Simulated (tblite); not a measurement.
Species: C6H11FOSi.
Z-matrix (Å and degrees, GFN2-xTB geometry), rows numbered from 1:
```
C 
C   1  1.5309
C   2  1.4876  1  111.30
C   3  1.3376  2  131.39  1   106.59
F   4  1.3595  3  125.96  2     1.29
Si  4  1.8934  3   95.66  2   178.26
O   6  1.6148  4  121.03  3   105.77
C   7  1.3992  6  129.72  4    93.04
C   3  1.5140  2  125.51  1   -72.52
H   1  1.0876  2  110.16  3   -59.94
H   1  1.0876  2  110.25  3  -179.78
H   1  1.0875  2  110.59  3    60.12
H   2  1.0940  1  109.12  3  -120.37
H   2  1.0923  1  109.45  3   121.00
H   6  1.4604  4  115.29  3  -113.30
H   8  1.0919  7  110.91  6    52.46
H   8  1.0916  7  110.57  6   -68.28
H   8  1.0901  7  107.81  6   172.20
H   9  1.0876  3  112.33  2   -59.54
H   9  1.0870  3  112.97  2    62.71
```

Calculated harmonic vibrations of the isolated species, GFN2-xTB (tblite), most abundant isotopes, no scaling. Against measured fundamentals such values can be off by several per cent, at times by over 20. Modes of hydrogen on silicon can be 10 to 20 % off. One conformer, not necessarily the lowest.

Harmonic wavenumbers (cm⁻¹): 32.5, 50.8, 76.1, 81.2, 132.2, 180.6, 189.6, 221.4, 250.9, 251.7, 352.6, 359.6, 488.8, 539.4, 564.8, 625.1, 682.2, 726.1, 764.9, 818.9, 824.7, 886.1, 1012.6, 1042.1, 1075.6, 1087.2, 1125.2, 1127.2, 1136.6, 1157.9, 1176.5, 1233.6, 1275.8, 1318.9, 1405.3, 1411.8, 1465.6, 1470.6, 1475.9, 1481.4, 1499.6, 1502.4, 1680.0, 2276.5, 2951.6, 2961.1, 2972.6, 2980.3, 2996.1, 2997.7, 3014.3, 3032.8, 3036.7, 3040.3.

A = 2331, B = 769.7, C = 682.9 MHz; mass 146.056 u (most abundant isotopes); point group C1, symmetry number 1.

Task: What is the zero-point energy?

Result: Half the sum of the wavenumbers: 34261 cm⁻¹ = 409.85 kJ/mol.

Task: What is S at 298.15 K and 1 bar for an ideal gas of classical rigid rotors and harmonic oscillators?

Result: Translation 171.01, rotation 125.32, vibration 157.99: S = 454.3 J/(mol K).

Task: And Cp and H(298.15 K) − H(0)?

Result: Cp = 176.92 J/(mol K), of which vibrations give 143.66 (their classical limit is 54 R = 449.0); H(298.15 K) − H(0) = 33.25 kJ/mol without the zero-point energy, 23.34 from vibrations.

Task: How do the functions run with temperature in this model?

Result: 
| T (K) | S (J/(mol K)) | Cp (J/(mol K)) | H − H(0) (kJ/mol) | G − H(0) (kJ/mol) | ln q(vib) |
| --- | --- | --- | --- | --- | --- |
| 150 | 356.5 | 115.5 | 11.63 | -41.84 | 4.65 |
| 250 | 425.0 | 156.5 | 25.23 | -81.03 | 8.05 |
| 400 | 512.3 | 218.8 | 53.43 | -151.47 | 12.73 |
| 600 | 614.3 | 285.1 | 104.20 | -264.36 | 18.55 |
| 900 | 743.2 | 349.8 | 200.24 | -468.63 | 26.57 |

q(vib) and H(0) count from the zero-point level.

Task: Blend soft modes into free rotors: weight 1/[1 + (100 cm⁻¹/ν̃)⁴] for the oscillator and the rest for a rotor with moment μB/(μ + B), μ = h/(8π²ν), B = 10⁻⁴⁴ kg m². What vibrational entropy results?

Result: 140.72 J/(mol K) in place of 157.99, which changes −T·S at 298.15 K by +5.15 kJ/mol.

Task: Which modes carry the vibrational entropy at 298.15 K?

Result: 32.5 cm⁻¹: 23.73; 50.8 cm⁻¹: 20.02; 76.1 cm⁻¹: 16.69; 81.2 cm⁻¹: 16.16; 132.2 cm⁻¹: 12.19; 180.6 cm⁻¹: 9.72 J/(mol K); the other 48 give 59.49 together.

Task: What must be added to the electronic energy to get the Gibbs energy at 298.15 K and 1 bar?

Result: ZPE + [H(298.15 K) − H(0)] − T·S = 409.85 + 33.25 − 135.46 = 307.64 kJ/mol.

Hindered rotation and anharmonicity are outside this model. Other conformers, if any are populated, would add a mixing term that is left out. The structure is chiral; the term R ln 2 for an equal mix with its mirror image is left out.

Time: 1.4 s wall. Hardware: one thread, Arm Neoverse N1 (aarch64), no GPU (shared host). This covers the Hessian and the dipole derivatives.
